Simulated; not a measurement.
All-electron atom: neutral mendelevium in [Rn] 5f13 7s2.

All-electron calculation, scalar-relativistic Kohn-Sham, r2SCAN, spin-unpolarised, spherical densities, finite nucleus; meta-GGA in the generalised Kohn-Sham scheme; Fermi nuclear charge, rms radius 5.89 fm (estimated from 0.836 A^(1/3) + 0.57 fm). Program: a radial shooting solver on a logarithmic mesh with Libxc functionals.

Energy parts (Ry):
| part | energy |
|---|---|
| total | -71225.4036 |
| kinetic | 87519.8174 |
| electron-nucleus | -183795.2539 |
| Hartree | 26172.0437 |
| exchange-correlation | -1122.0108 |

Orbitals (lengths in bohr, moments of r in powers of bohr; r(90%) holds 90 % of the orbital's charge):
orbital  occ.  eigenvalue (Ry)       <r^4>  r(90%)
1s          2        -10757.56   1.171e-07  0.0221
2s          2        -2090.203  0.00001525  0.0777
2p          6        -1671.882  0.00001548  0.0779
3s          2        -544.1072   0.0005355   0.188
3p          6        -430.0943   0.0006938   0.202
3d         10        -344.9179   0.0005453   0.190
4s          2        -146.3739     0.01032   0.392
4p          6        -109.1891     0.01511   0.432
4d         10        -76.56202     0.01857   0.457
4f         14        -43.83017     0.01871   0.459
5s          2        -33.74117      0.1688   0.785
5p          6        -21.86081      0.2874   0.898
5d         10        -10.61819      0.5515    1.06
5f         13         -0.41163       5.599    1.76
6s          2         -4.64369       4.223    1.76
6p          6         -1.92737       12.59    2.31
7s          2         -0.30650       462.6    5.74

The highest occupied level is 7s at -4.170 eV. The electron density at the nucleus is 1.495e+07 e/bohr^3 (large components only). For comparison, the ionisation energy in NIST's Atomic Spectra Database is 6.6 eV (semi-empirical). In exact Kohn-Sham theory the highest level is minus the ionisation energy, but local and semilocal functionals leave it too shallow, through self-interaction and a potential that decays too fast; potentials with the right tail come closer.

Beside tabulated values, note that spin-unpolarised runs miss the spin-polarisation part of the exchange energy of open shells, and scalar-relativistic runs lack spin-orbit coupling.

Cost: the calculation behind this took 0.23 s (wall time) on one thread (processor not recorded).
